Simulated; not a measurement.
The curium ion Cm4+, 92 electrons, occupied as [Rn] 5f6.

Calculated with a radial shooting solver on a logarithmic mesh with Libxc functionals: non-relativistic Kohn-Sham, BLYP, spin-polarised, spherical densities, point nucleus; open shells are filled with parallel spins first (spin-orbit coupling, left out, can overturn this in heavy ions); relativity is left out, which matters for an element this heavy.

Energy parts (eV):
total: -772670.14
kinetic: 772547.60
electron-nucleus: -1829047.03
Hartree: 296521.93
exchange-correlation: -12692.64

Orbitals (lengths in bohr, moments of r in powers of bohr; <r^-3> diverges for s and p1/2; r(90%) holds 90 % of the orbital's charge):
\begin{tabular}{lrrrrr}
orbital & occ. & eigenvalue (eV) & r(90%) & <1/r> & <r^-3> \\ \hline
1s down & 1 & -109797.4 & 0.0280 & 95.44 & - \\
1s up & 1 & -109797.4 & 0.0280 & 95.44 & - \\
2s up & 1 & -19244.68 & 0.101 & 22.67 & - \\
2s down & 1 & -19244.60 & 0.101 & 22.67 & - \\
2p up & 3 & -18648.76 & 0.0893 & 22.72 & 32150 \\
2p down & 3 & -18648.71 & 0.0893 & 22.72 & 32150 \\
3s up & 1 & -4950.052 & 0.237 & 8.962 & - \\
3s down & 1 & -4948.945 & 0.237 & 8.962 & - \\
3p up & 3 & -4655.676 & 0.230 & 8.930 & 7344 \\
3p down & 3 & -4654.659 & 0.230 & 8.930 & 7345 \\
3d up & 5 & -4105.348 & 0.206 & 8.886 & 1343 \\
3d down & 5 & -4104.600 & 0.206 & 8.887 & 1343 \\
4s up & 1 & -1307.789 & 0.491 & 4.093 & - \\
4s down & 1 & -1307.373 & 0.491 & 4.093 & - \\
4p up & 3 & -1169.845 & 0.495 & 4.020 & 1936 \\
4p down & 3 & -1169.400 & 0.495 & 4.020 & 1936 \\
4d up & 5 & -912.0308 & 0.499 & 3.876 & 327.0 \\
4d down & 5 & -911.4925 & 0.499 & 3.876 & 327.0 \\
4f up & 7 & -553.2443 & 0.495 & 3.656 & 86.27 \\
4f down & 7 & -552.3883 & 0.495 & 3.656 & 86.26 \\
5s up & 1 & -320.6972 & 0.991 & 1.928 & - \\
5s down & 1 & -317.0085 & 0.989 & 1.934 & - \\
5p up & 3 & -265.7295 & 1.04 & 1.841 & 480.6 \\
5p down & 3 & -261.8986 & 1.03 & 1.847 & 484.6 \\
5d up & 5 & -168.7015 & 1.16 & 1.647 & 68.83 \\
5d down & 5 & -164.6360 & 1.16 & 1.651 & 69.39 \\
6s up & 1 & -77.2876 & 2.15 & 0.8505 & - \\
6s down & 1 & -74.9239 & 2.18 & 0.8359 & - \\
6p up & 3 & -60.8078 & 2.38 & 0.7680 & 86.68 \\
6p down & 3 & -58.9092 & 2.42 & 0.7520 & 81.79 \\
5f up & 6 & -55.6049 & 1.64 & 1.223 & 10.64 \\
5f down & 0 & -51.7151 & 1.68 & 1.210 & 10.46 \\
6d up & 0 & -36.0645 & 3.12 & 0.5883 & 8.543 \\
6d down & 0 & -35.0893 & 3.19 & 0.5725 & 7.891 \\
7s up & 0 & -29.0294 & 4.43 & 0.3959 & - \\
7s down & 0 & -28.6154 & 4.48 & 0.3920 & - \\
7p up & 0 & -24.2118 & 4.94 & 0.3577 & 19.91 \\
\end{tabular}

The highest occupied level is 5f up at -55.605 eV. The electron density at the nucleus is 6.396e+05 e/bohr^3. Summed over all electrons, <r^2> = 48.77 bohr^2, which gives a Langevin (diamagnetic) susceptibility term of -38.6 x 10^-6 cm^3/mol. Spin moment in Bohr magnetons: 6.

Cost: the run behind this took 0.29 s of wall time on one thread (processor not recorded).
